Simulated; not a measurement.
The numbers below are computed, except where a source is named.
These are the eigenvalues of the occupied orbitals of an atom or ion with whole-number occupations (hartree). Code: a radial shooting solver on a logarithmic mesh with Libxc functionals. Model: Dirac Kohn-Sham, PBE, spin-unpolarised, spherical densities, finite nucleus; Fermi nuclear charge, rms radius of each element as measured or else 0.836 A^(1/3) + 0.57 fm.

1s1/2: -4032.404
2s1/2: -748.8791
2p1/2: -722.3481
2p3/2: -596.2027
3s1/2: -189.3795
3p1/2: -177.1770
3p3/2: -148.2860
3d3/2: -128.5573
3d5/2: -122.6271
4s1/2: -49.31466
4p1/2: -43.82635
4p3/2: -36.37936
4d3/2: -27.52557
4d5/2: -26.14750
4f5/2: -14.53579
4f7/2: -14.18433
5s1/2: -12.61489
5p1/2: -10.51919
5p3/2: -8.80759
5d3/2: -5.72113
5d5/2: -5.46686
6s1/2: -3.81317
6p1/2: -3.16422
6p3/2: -2.81694

Which element is it, and in what charge state? The configuration may be excited. Open shells, if any, fill j = l - 1/2 first.

Answer. Z = 90, thorium, charge +6: Th6+ in [Hg] 6p4. The list shows which subshells hold electrons but not how many an open one holds; the 1s level, -4032.4 hartree, gives Z - s = 89.8 by -(Z - s)^2/2, which with screening and relativity narrows Z to a few neighbours, and the depths of the outer levels then fix element, charge and occupations together.

The run behind this took 0.23 s on one thread (processor not recorded).
